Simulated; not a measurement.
Relaxation of CH₉BOSi₂ (14 atoms, charge 0, multiplicity 1), to a largest force component of 0.015 eV/Å in at most 40 steps.

Level of theory: RKS BLYP/STO-3G.

```xyz
14
Properties=species:S:1:pos:R:3:forces:R:3
Si -1.783 -1.196 1.573 -2.97 1.89 0.07
B -0.317 -0.005 1.179 2.47 -0.29 -0.91
O 0.827 -0.534 0.448 -3.90 3.21 -1.10
C 1.776 -1.186 1.240 0.58 1.24 4.51
Si 1.402 -2.958 1.563 -1.62 -2.66 0.10
H -2.848 -0.373 2.299 0.88 -1.08 -0.64
H -1.359 -2.293 2.374 -0.39 -0.54 0.42
H -2.364 -1.619 0.289 0.05 -0.26 0.39
H -0.311 1.134 1.600 0.18 -0.41 -0.62
H 2.741 -1.078 0.796 1.94 0.22 -1.05
H 1.847 -0.597 2.271 0.46 -1.21 -1.42
H 1.323 -3.650 0.237 0.08 0.30 0.92
H 0.070 -3.091 2.289 1.78 -0.21 -0.78
H 2.408 -3.543 2.409 0.44 -0.21 0.10
```

**Question.** Where does it end, and by what steps?

**Answer.** The run ended unconverged. The force dipped under the threshold on the way, but the program's further checks kept it going. Limits of this set-up: minimal basis. After 39 steps the energy has fallen by 2.397 eV; H7 moved furthest, 2.30 Å.

```tsv
step	energy less start (eV)	largest force component (eV/Å)	accepted
0	0.0000	4.513	yes
2	-1.3200	1.070	yes
4	-1.7856	1.297	yes
6	-2.0578	0.369	yes
8	-2.1706	0.378	yes
10	-2.2286	0.749	yes
12	-2.3084	0.194	yes
14	-2.3397	0.278	yes
16	-2.3562	0.255	yes
18	-2.3704	0.309	yes
20	-2.3755	0.237	no
22	-2.3861	0.042	yes
24	-2.3898	0.082	yes
26	-2.3921	0.066	yes
28	-2.3935	0.043	yes
30	-2.3943	0.013	yes
32	-2.3947	0.024	yes
34	-2.3923	0.251	no
36	-2.3957	0.102	no
38	-2.3965	0.032	yes
39	-2.3967	0.070	yes
```

```xyz
14
Properties=species:S:1:pos:R:3
Si -1.806 -0.565 2.204
B -0.490 -0.147 0.770
O 0.798 -0.585 0.645
C 1.398 -1.514 1.677
Si 1.864 -3.196 0.890
H -3.019 0.232 2.066
H -1.286 -0.316 3.547
H -2.214 -1.969 2.184
H -0.797 0.559 -0.132
H 2.312 -0.995 2.057
H 0.704 -1.643 2.542
H 2.800 -2.984 -0.201
H 0.663 -3.852 0.397
H 2.485 -4.015 1.921
```

Run time: 4.3 min on 1 thread of Intel(R) Xeon(R) Processor @ 2.50GHz (Skylake/Cascade Lake), with other jobs on the host, peak memory 0.16 GiB.
